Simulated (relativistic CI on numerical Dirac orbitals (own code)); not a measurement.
What each ingredient does to the levels of Rf XCVII

Base calculation: Dirac-Coulomb-Breit CI, KLI orbitals optimised for each configuration, model QED (radiative potential, 1s self-energy scaled to tabulated hydrogen-like ionisation energies), unscaled Slater integrals.

Configuration list (outside the closed core 1s2): 2s²2p⁴, 2s2p⁵, 2p⁶, 2s²2p³3s, 2s²2p³3p, 2s²2p³3d, 2p⁵3s, 2p⁵3p, 2s2p⁴3s, 2p⁵3d, 2s2p⁴3p, 2s²2p³4s, 2s2p⁴3d, 2s²2p³4p, 2s²2p³4d, 2s²2p³4f. Levels of other configurations are missing.

The lowest level and the first level of each name with at least 55 % of one term (blank where a level has no safe partner in the second run):

```csv
Level,Base (eV),Shift (eV)
2s²2p⁴ ³P2,0.0,0.0
2s²2p⁴ ¹S0,104.8,+0.1
2s²2p⁴ ³P1,7392.7,+4.0
2s²2p⁴ ¹D2,7406.0,+4.0
2s2p⁵ ³P°2,8103.5,+60.2
2s2p⁵ ¹P°1,8248.0,+60.3
2s²2p⁴ ³P0,14888.4,+8.5
2s2p⁵ ³P°0,15534.5,+64.3
2s2p⁵ ³P°1,15578.0,+64.3
2p⁶ ¹S0,16416.4,+120.2
2s²2p³3p ³P0,19049.6,+10.6
2s²2p³3d ³P°0,19167.1,+15.4
2s²2p³3s ³D°3,24002.6,-1.5
2s²2p³3s ³S°1,24005.0,-1.5
2s²2p³3s ¹D°2,24019.9,-1.4
2s²2p³3s ³P°0,24106.9,-1.4
2s²2p³3s ³P°1,24109.2,-1.5
2s²2p³3p ³D1,24303.7,+14.8
2s2p⁴3s ⁵P3,24602.7,+55.0
2s2p⁴3s ³P2,24658.3,+54.3
2s2p⁴3s ³S1,24791.6,+54.0
2s2p⁴3s ¹S0,24863.4,+54.2
```

At this charge energies of transitions that change n are usually good to better than 1 %, and those within a shell (Δn = 0) to a few per cent.

(1) One thing was changed in a second run, which moved the levels as shown. Which?
A. Breit term removed
B. configuration mixing switched off
C. QED terms removed
D. one mean potential for all configurations

## Answers

(1) C. QED terms removed. QED shifts follow the density of s (and p1/2) electrons at the nucleus, so configurations move by their count of such electrons; where none moves, the smaller shifts of p3/2 electrons and of j = l + 1/2 against j = l − 1/2 set the pattern.

LS names give the leading component of a level, which can be under half, so a name can repeat, a term be missing and a line seem to break the LS rules.

Timing: of two timed runs behind this, the shorter took 0.29 s of wall time and the longer 0.83 s, on one thread (processor not recorded).
